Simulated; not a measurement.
Saddle point of CH$_{8}$AlO$_{2}$Si, doublet (CH₆AlOSi ([CH3][Al][O][SiH3]) + H₂O → CH₄AlO ([CH3][Al][OH]) + SiH₄O ([OH][SiH3]) (still joined by a long Al–O bond); bonds formed: O2–H5; dative contacts that become bonds: Al1–O6; bonds broken: H5–O6; bonds weakened to dative contacts: Al1–O2), PBE0-D4/def2-TZVP structure:

```xyz
13
angstrom
Al -1.3574 -0.0983 0.4960
O 0.0303 1.0379 -0.1828
Si 1.2032 1.2166 -1.3325
C -0.8477 -1.9687 0.1787
H 0.0678 1.1521 0.9663
O -0.5177 0.6385 1.9875
H 1.4853 2.6611 -1.5262
H 2.4491 0.5264 -0.9112
H 0.6979 0.6238 -2.5948
H -1.5324 -2.6664 0.6673
H 0.1598 -2.1522 0.5665
H -0.8511 -2.2023 -0.8905
H -0.9874 1.2315 2.5758
```

Energies are electronic, without zero-point energy. Barriers and step energies count from the start structure reached by relaxing down the imaginary mode; all methods use the PBE0-D4 structures, on which another method's saddle can fall below an end. Computed with an electronic-structure code (basis: def2-TZVPP, with def2-QZVPP for the basis limit); correlated methods freeze the cores; orbitals are unrestricted. B3LYP uses VWN-RPA correlation. Extrapolation: Hartree–Fock as exp(−7.88 √X), correlation as X^−2.97.

| method | barrier (kJ/mol) | step energy (kJ/mol) |
| --- | --- | --- |
| SPW92 | 19.0 | 22.8 |
| PBE-D4 | 35.6 | 25.6 |
| BLYP-D4 | 42.6 | 24.6 |
| r2SCAN-D4 | 42.4 | 29.2 |
| B97M-V | 59.7 | 34.1 |
| PBE0-D4 | 43.7 | 28.4 |
| B3LYP-D4 | 47.8 | 26.9 |
| r2SCAN0-D4 | 47.8 | 30.5 |
| BHLYP-D4 | 57.8 | 29.5 |
| CAM-B3LYP-D4 | 46.9 | 27.1 |
| wB97X-V | ? | 27.7 |
| wB97M-V | ? | 27.3 |
| B2PLYP | 49.7 | 29.8 |
| PBE-QIDH | 48.7 | 30.7 |
| RPA on PBE | 49.0 | 28.2 |
| HF | 82.7 | 37.8 |
| MP2 | ? | 28.6 |
| CCSD | 56.5 | 30.0 |
| CCSD(T) | 51.3 | 28.8 |

(1) Fill in the withheld barriers. (An estimate is asked for; the value comes from the calculation.)

T1 diagnostic: at most 0.013. ⟨S²⟩ of the unrestricted Hartree–Fock references: 0.75 (a pure state has 0.75).

Results:

(1) By the calculation: MP2 46.8; wB97M-V 49.7; wB97X-V 49.2 kJ/mol. Each is the energy of the saddle less that of the start structure, by the same method.

For comparison, the barrier by CCSD(T) at an estimated basis limit (MP2 extrapolated from triple and quadruple zeta, plus CCSD(T) − MP2 in triple zeta) is 51.3 kJ/mol.

Labels in which every atom is bracketed show which atoms are joined, not bond orders.

For scale, one of the runs: CCSD(T)/def2-TZVPP, 289 basis functions, launched by `dft run in.yaml --threads 4 --pin off --events-out ev --progress --plain --max-ram 46080MiB --backend cuda --devices 0, --max-vram 37GiB`. Hardware: 4 CPU threads of an AMD EPYC 7R13 and a share of one NVIDIA H100, shared host. Wall time 13 s; peak host memory 0.88 GiB.
